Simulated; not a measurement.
Isolated molecules relaxed with PBE0-D4/def2-TZVP; ΔE leaves out vibrations. CBS: MP2 limit from def2 TZ/QZ plus the TZ coupled-cluster correction, frozen cores. DFT in def2-TZVPP. B3LYP here is the variant with VWN-RPA as its local correlation; programs differ in this. Scalar relativity is left out up to krypton. Each species was taken in one conformer, which may not be the lowest.

`[CH3][Zn][BH]F` + `C=C(N)[SiH3]` → `C=C([SiH3])NBF` + `[CH3][ZnH]`  (cleavage of the B–Zn bond)

```tsv
level	ΔE (kJ/mol)	difference from CCSD(T)/CBS
PBE0-D4	-168.2	-0.4
B3LYP-D4	-170.8	-3.0
ωB97X-V	-167.5	0.3
ωB97M-V	-170.6	-2.8
B2PLYP	-169.3	-1.5
PBE	-158.0	9.8
r2SCAN	-170.6	-2.8
PBE0	-164.6	3.2
B3LYP	-164.3	3.5
HF/def2-TZVPP	-175.9	-8.1
SCS-MP2/def2-TZVPP	-173.8	-6.0
CCSD/def2-TZVPP	-172.4	-4.6
HF/def2-QZVPP	-175.2	-7.4
SCS-MP2/def2-QZVPP	-171.1	-3.3
HF/CBS(def2)	-175.1	-7.3
CCSD/CBS(def2)	-167.8	0.0
CCSD(T)/CBS	-167.8	0
```

Largest T1 diagnostic among the species: 0.014.

The D4 term adds −6.5 kJ/mol with B3LYP and −3.6 kJ/mol with PBE0; it sums over pairs of atoms, weighted by their polarisabilities, and B3LYP, whose exchange is more repulsive, gets the larger term. From PBE to PBE0 (25 % exact exchange), in def2-TZVPP and without D4, ΔE moves by −6.6 kJ/mol.

CCSD(T)/CBS has its own doubt, a few kJ/mol, so smaller differences from it don't rank the levels.

Wall times of runs on species here (6 to 13 atoms): PBE0-D4/def2-TZVPP single point (4 runs), 1 to 4.3 s each; wB97X-V/def2-TZVPP single point (4 runs), 2.5 to 9.5 s each; PBE0-D4/def2-TZVP relaxation (4 runs), 3.7 to 33 s each; CCSD(T)/def2-TZVPP single point (2 runs), 4.6 to 17 min each. They ran on 2 to 4 threads of various AMD EPYC, Arm Neoverse and Intel Xeon processors. The hosts were shared, and the program was a development build.
